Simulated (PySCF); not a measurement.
Someone meant to run BHANDHLYP/6-31G (PySCF) on CH5Cl2FSi2 (SMILES F[SiH2]C[SiH](Cl)Cl), singlet, at a GFN2-xTB geometry.

The PySCF input:
```python
from pyscf import gto, scf, dft

mol = gto.Mole()
mol.atom = '''
    Si    2.29343953    0.27342001   -0.08858822
    F     3.53951860   -0.67324329    0.29941483
    C     0.73592044   -0.80151419    0.06555867
    Si   -0.88264836    0.01571487   -0.48645204
    Cl   -2.42296800   -1.25853430   -0.20294806
    Cl   -1.19842823    1.68404234    0.60595164
    H     2.33346990    1.35645035    0.87834335
    H     2.54437404    0.67177814   -1.46520846
    H     0.88437786   -1.71378912   -0.51393079
    H     0.64062276   -1.12440278    1.10482673
    H    -0.86137529    0.39671310   -1.89261324
'''
mol.basis = '6-31g'
mol.verbose = 3
mol.build()

mf = dft.RKS(mol)
mf = mf.define_xc_('0.5*HF + 0.5*B88, LYP', xctype='GGA')
mf.kernel()
```

Output, abridged:

```
converged SCF energy = -1584.11299234647
```

Task: Why isn't this the intended calculation, and what should change?

Result: The hybrid was given through define_xc_ with an HF term. The run ends without an error, but the exact-exchange term is dropped: -1584.11299 Eh against -1640.19331 Eh for the correct input. Mend: mf.xc = 'bhandhlyp'.
```diff
 mf = dft.RKS(mol)
-mf = mf.define_xc_('0.5*HF + 0.5*B88, LYP', xctype='GGA')
+mf.xc = 'bhandhlyp'
 mf.kernel()
```
